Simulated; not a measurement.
One change: `CC(F)C=N` becomes `CC(F)C=[Se]`.

PBE0-D4/def2-TZVP geometries, multiplicity 1. Each molecule was computed in one conformer, which needn't be the lowest.

Scalar relativity is left out up to krypton.

| property | `CC(F)C=N` |
| --- | --- |
| LUMO energy (ωB97M-V/def2-TZVPP) / eV | 1.89 |
| HOMO–LUMO gap (PBE/def2-TZVPP) / eV | 4.77 |
| HOMO–LUMO gap (PBE0/def2-TZVPP) / eV | 7.44 |
| HOMO energy (PBE/def2-TZVPP) / eV | -6.20 |
| size of the dipole moment (PBE/def2-TZVPP) / D | 2.72 |
| HOMO–LUMO gap (B3LYP/def2-TZVPP) / eV | 6.94 |

Task: What does the change do to each property? (Best estimate.)

Result: The calculation gave: 
| property | `CC(F)C=[Se]` | shift |
| --- | --- | --- |
| LUMO energy (ωB97M-V/def2-TZVPP) / eV | -0.48 | -2.37 |
| HOMO–LUMO gap (PBE/def2-TZVPP) / eV | 1.74 | -3.03 |
| HOMO–LUMO gap (PBE0/def2-TZVPP) / eV | 3.76 | -3.68 |
| HOMO energy (PBE/def2-TZVPP) / eV | -5.14 | 1.06 |
| size of the dipole moment (PBE/def2-TZVPP) / D | 2.97 | 0.25 |
| HOMO–LUMO gap (B3LYP/def2-TZVPP) / eV | 3.33 | -3.61 |

With PBE0 the HOMO rises by 1.44 eV and the LUMO falls by 2.26 eV, so the gap narrows by about 3.70 eV. PBE moves the HOMO by 1.06 eV and ωB97M-V by 1.64 eV. Dipoles are sizes alone; their direction can turn.

B3LYP here is the variant with VWN-RPA as its local correlation; programs differ in this.

Spin–orbit coupling is left out; it splits and shifts lone-pair levels of the heavy atoms by tenths of an eV.

Positive LUMOs are unbound, so they and the gaps depend on the basis.

Wall times of runs on species here (10 to 11 atoms): PBE0-D4/def2-TZVPP single point (2 runs), 2.4 to 2.6 s each; wB97M-V/def2-TZVPP single point (2 runs), 10 to 11 s each; PBE0-D4/def2-TZVP relaxation (2 runs), 18 to 22 s each. They ran on 4 threads of Arm Neoverse V1 or Arm Neoverse V2. The hosts were shared, so the times are rough. The program was a development build.
